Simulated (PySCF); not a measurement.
CH6OSi2. Atoms are numbered in the order given.

```xyz
10

C     -1.2721     0.6139     0.0000
O     -1.1021    -0.8300     0.0000
Si     0.5710    -1.1316     0.0000
Si     0.5788     1.2015     0.0000
H     -1.8474     0.9190    -0.8914
H     -1.8474     0.9190     0.8914
H      1.0205    -1.8873     1.2028
H      1.0205    -1.8873    -1.2028
H      1.0027     1.9569    -1.2124
H      1.0027     1.9569     1.2124
```

Geometry: TPSSh-D3(BJ)/def2-SVP.

The numbers are results of M06-2X/def2-TZVP (PySCF), not measurements.

ESP charges are fitted to the potential on shells at 1.4 to 2.0 van der Waals radii. Atomic charges (e):

```
atom  ESP fit    IAO  Mulliken  meta-Löwdin
----  -------  -----  --------  -----------
C1       0.00  -0.31     -0.19        -0.21
O2      -0.39  -0.68     -0.40        -0.64
Si3      0.38   0.76      0.30         0.65
Si4      0.04   0.42      0.09         0.32
H5       0.08   0.15      0.14         0.12
H6       0.08   0.15      0.14         0.12
H7      -0.07  -0.14     -0.03        -0.10
H8      -0.07  -0.14     -0.03        -0.10
H9      -0.03  -0.10     -0.01        -0.08
H10     -0.03  -0.10     -0.01        -0.08
```

Task: Give the Mayer and Wiberg (Löwdin basis) orders of the bonds. (The exact figures need the calculation; the answer reports its results.)

Result: 
```csv
bond,Mayer,Wiberg
C1–O2,0.92,1.42
O2–Si3,1.08,1.46
C1–Si4,0.92,1.11
Si3–Si4,0.97,1.07
C1–H5,0.95,0.90
C1–H6,0.95,0.90
Si3–H7,0.94,0.95
Si3–H8,0.94,0.95
Si4–H9,0.95,0.95
Si4–H10,0.95,0.95
```
